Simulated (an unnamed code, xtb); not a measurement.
Redistribution: C2H5ClSi + SiH2(CH3)(NH2) → C2H7NSi + SiH2(CH3)Cl

Species: C2H5ClSi `C=C[SiH2]Cl`, singlet; SiH2(CH3)(NH2), singlet; C2H7NSi `C=C[SiH2]N`, singlet; SiH2(CH3)Cl ((chlorosilyl)methane), singlet. The partners trade Cl for NH2; both sit on Si, so the bond types are kept.

Shapes, held fixed at every level: PBE0-D4/def2-TZVP. Flexible molecules stand in one conformer, not always the lowest. Programs: unnamed code, xtb 6.7.1. The zero-point and thermal change to 298 K, harmonic and unscaled (PBE0-D4/def2-TZVP), is -0.1 kJ/mol.

**Question.** Estimate ΔH(298 K) of this reaction.

**Answer.** The highest level, CCSD(T)/CBS estimate, gives ΔH(298 K) = -3.6 kJ/mol; the levels span -5.9 to -3.5. That is about zero within the method's error. The column of differences is taken from that level and isn't an error. No measured value is set beside it here. The CBS estimate extrapolates MP2 from def2-TZVPP and def2-QZVPP and adds CCSD(T) − MP2 in the triple-zeta set, cores frozen. Core time is wall time times threads, on shared x86 and Arm servers, and rough.

| level | kind | ΔH(298 K) (kJ/mol) | less CCSD(T)/CBS estimate | core time (sum over the molecules) |
| --- | --- | --- | --- | --- |
| GFN1-xTB | semi-empirical | -4.0 | -0.4 | – |
| HF/def2-TZVPP | Hartree–Fock | -3.5 | +0.1 | – |
| SPW92/def2-TZVPP | LDA | -5.9 | -2.3 | 16 s |
| B3LYP-D4/def2-TZVPP | global hybrid | -4.5 | -0.9 | 52 s |
| BHLYP-D4/def2-TZVPP | global hybrid | -4.6 | -1.0 | 35 s |
| PBE0-D4/def2-TZVPP | global hybrid | -4.8 | -1.2 | 33 s |
| MP2/def2-SVP | perturbation theory | -5.0 | -1.4 | – |
| CCSD(T)/def2-SVP | coupled cluster or CI | -5.2 | -1.6 | 30 s |
| CCSD(T)/CBS estimate | coupled cluster or CI | -3.6 | 0.0 | 17 min |

Cost, on various Intel Xeon processors (where recorded): PBE0-D4/def2-TZVP vibrational analysis in the unnamed code (4 runs, 8 to 11 atoms), 74 s to 5.3 min each on 2 threads. The times give a sense of scale. Some hosts were shared, so the times are rough. The unnamed code was a development build.
